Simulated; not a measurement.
Results of a calculation; reference values are marked as such.
Problem. Coherent X-ray form factor from a spherical all-electron density. Code: a radial shooting solver on a logarithmic mesh with Libxc functionals. Model: Dirac Kohn-Sham, PBE, spin-unpolarised, spherical densities, finite nucleus; Fermi nuclear charge, rms radius of each element as measured or else 0.836 A^(1/3) + 0.57 fm.

sin(theta)/lambda (1/angstrom),f0 (electrons)
0.05,89.195
0.1,85.121
0.15,80.560
0.2,76.099
0.25,71.831
0.3,67.826
0.4,60.767
0.5,54.832
0.6,49.711
0.8,41.328
1,34.936
1.25,28.772
1.5,23.910
2,17.444

The species is in the configuration that NIST lists as its ground one. Which atom or ion scatters so?

Solution. Neutral protactinium, [Rn] 5f2 6d1 7s2. Extrapolating in s^2 from the first two rows gives f0(0) = 90.6, near the electron count 91; among species with that count, the fall with angle is slower the higher Z, and the table is that of Z = 91; from so few rows the species is fixed only to a neighbour or two.

Cost: the run behind this took 0.2 s of wall time on one thread (processor not recorded).
